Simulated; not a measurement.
Task: All-electron atom: Th12+ in [Xe] 4f14 5d10. Calculated with a radial shooting solver on a logarithmic mesh with Libxc functionals: scalar-relativistic Kohn-Sham, PBEsol, spin-unpolarised, spherical densities, point nucleus. Some entries of the table are withheld. Estimate them.

orbital  occ.  eigenvalue (eV)  <1/r> (bohr^-1)  <r> (bohr)
1s          2        -110202.8              (1)     0.01409
2s          2        -20575.95            27.84     0.05919
2p          6        -17240.41            23.48     0.05487
3s          2        -5285.113            10.28      0.1527
3p          6        -4354.313            9.043      0.1565
3d         10        -3521.534            8.413      0.1422
4s          2        -1455.626            4.476      0.3316
4p          6        -1151.255              (2)      0.3563
4d         10        -836.4210            3.573      0.3703
4f         14        -499.3545            3.227      0.3693
5s          2        -449.7856            2.010      0.6929
5p          6        -355.8397            1.746      0.7755
5d         10        -253.6854            1.470         (3)
6s          0        -193.3694           0.9842       1.362
6p          0        -162.5079           0.8652       1.533

Result: 
(1) 1s <1/r> (bohr^-1): 118.3
(2) 4p <1/r> (bohr^-1): 3.955
(3) 5d <r> (bohr): 0.8961

Time and hardware: the calculation behind this took 0.22 s (wall time) on one thread (processor not recorded).
